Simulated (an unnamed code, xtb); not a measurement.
Final energies of FH5O2Si2 (drawn as O[Si](O)(F)[SiH3]), multiplicity 1 in kcal/mol relative to the start "all coordinates scaled by 1.20", each level at its own relaxed geometry (xtb for GFN2-xTB, else the unnamed code in def2-TZVP; the unnamed code runs restricted). Saddle points were followed down their imaginary modes. A star marks a level that ends at another structure (bonds, symmetry or shape) than PBE0. An optimiser finds the nearest stationary point, so a lower structure may exist.

The structure taken as zero, at PBE0/def2-TZVP:

```xyz
10

O     -1.2750    -0.5610     1.3697
Si    -0.6949    -0.1098    -0.0932
O     -1.3438     1.3349    -0.4572
F     -1.1621    -1.2280    -1.1415
Si     1.6280     0.0779    -0.2186
H     -1.2766    -1.4947     1.5863
H     -2.2550     1.5011    -0.2058
H      2.0481     0.4718    -1.5883
H      2.2426    -1.2359     0.1143
H      2.1085     1.0914     0.7562
```
Charge 0, spin multiplicity 1.

Some of these ends are very flat (a mode under 20 cm⁻¹), so their symmetry is not resolved and earns no star.

```tsv
start	ends at PBE0 as	GFN2-xTB	PBE	PBE0
every atom displaced at random, sigma 0.30 A	same bonds (C1); against the zero: another conformation, H–O–Si–O torsions 56/59° against 37/157°	1.6	0.6	[?]
positions of O1 and F4 exchanged	same bonds (C1); against the zero: nearly the same geometry	46.3*	0.0	0.0
bond O3-H7 stretched by 1.4 A	same bonds (C1); against the zero: another conformation, H–O–Si–O torsions 56/59° against 37/157°	0.0*	0.6	[?]
all coordinates scaled by 1.20	same bonds (C1)	0.0	0.0	0.0
```

Q: Estimate the withheld PBE0 energies.

A: 
- every atom displaced at random, sigma 0.30 A, PBE0: 0.7
- bond O3-H7 stretched by 1.4 A, PBE0: 0.7

* positions of O1 and F4 exchanged, GFN2-xTB: complex of H4O2Si2 + FH (closest contact F···H 2.1 Å), F.O=[Si](O)[SiH3] (Cs).
* bond O3-H7 stretched by 1.4 A, GFN2-xTB: same bonds (C1); against PBE0: Si–Si 2.28 against 2.34 Å; F–Si–O–H torsions 50/65° against 55/174°.
